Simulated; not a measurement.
Results of a calculation; reference values are marked as such.
Rb, 37 electrons, occupied as [Ar] 3d10 4s1 4p6 5s1 4d1 (not the ground configuration).

Code: a radial shooting solver on a logarithmic mesh with Libxc functionals. Model: Dirac Kohn-Sham, PBE, spin-unpolarised, spherical densities, point nucleus; open shells fill j = l - 1/2 first.

Energy parts (Ry):
total: -5960.40004
kinetic: 6130.11698
electron-nucleus: -14376.24926
Hartree: 2486.76287
exchange-correlation: -201.03063

Orbitals (lengths in bohr, moments of r in powers of bohr; <r^-3> diverges for s and p1/2; r(90%) holds 90 % of the orbital's charge):
| orbital | occ. | eigenvalue (Ry) | r(90%) | <1/r> | <r> | <r^-3> |
|---|---|---|---|---|---|---|
| 1s1/2 | 2 | -1105.071 | 0.0721 | 37.88 | 0.04029 | - |
| 2s1/2 | 2 | -148.0320 | 0.275 | 8.503 | 0.1776 | - |
| 2p1/2 | 2 | -134.3086 | 0.249 | 8.473 | 0.1523 | - |
| 2p3/2 | 4 | -129.8407 | 0.255 | 8.161 | 0.1563 | 1566 |
| 3s1/2 | 2 | -22.39250 | 0.758 | 2.824 | 0.5102 | - |
| 3p1/2 | 2 | -17.47531 | 0.778 | 2.712 | 0.5114 | - |
| 3p3/2 | 4 | -16.80371 | 0.794 | 2.637 | 0.5218 | 237.8 |
| 3d3/2 | 4 | -8.20131 | 0.850 | 2.404 | 0.5222 | 31.78 |
| 3d5/2 | 6 | -8.08715 | 0.856 | 2.385 | 0.5259 | 30.63 |
| 4s1/2 | 1 | -2.69603 | 2.10 | 0.9410 | 1.427 | - |
| 4p1/2 | 2 | -1.53010 | 2.46 | 0.8121 | 1.637 | - |
| 4p3/2 | 4 | -1.45935 | 2.51 | 0.7931 | 1.671 | 25.12 |
| 4d3/2 | 1 | -0.07324 | 7.09 | 0.3562 | 4.035 | 0.7072 |
| 4d5/2 | 0 | -0.07084 | 7.20 | 0.3510 | 4.096 | 0.6689 |
| 5s1/2 | 1 | -0.23210 | 6.86 | 0.2765 | 4.602 | - |
| 5p1/2 | 0 | -0.08853 | 9.70 | 0.1976 | 6.374 | - |
| 5p3/2 | 0 | -0.08496 | 9.88 | 0.1938 | 6.495 | 1.271 |

The highest occupied level is 4d3/2 at -0.996 eV. The configuration is held as typed, so some empty levels lie below it. Summed over all electrons, <r^2> = 73.23 bohr^2, which gives a Langevin (diamagnetic) susceptibility term of -58 x 10^-6 cm^3/mol.

Cost: the calculation behind this took 0.19 s (wall time) on one thread (processor not recorded).
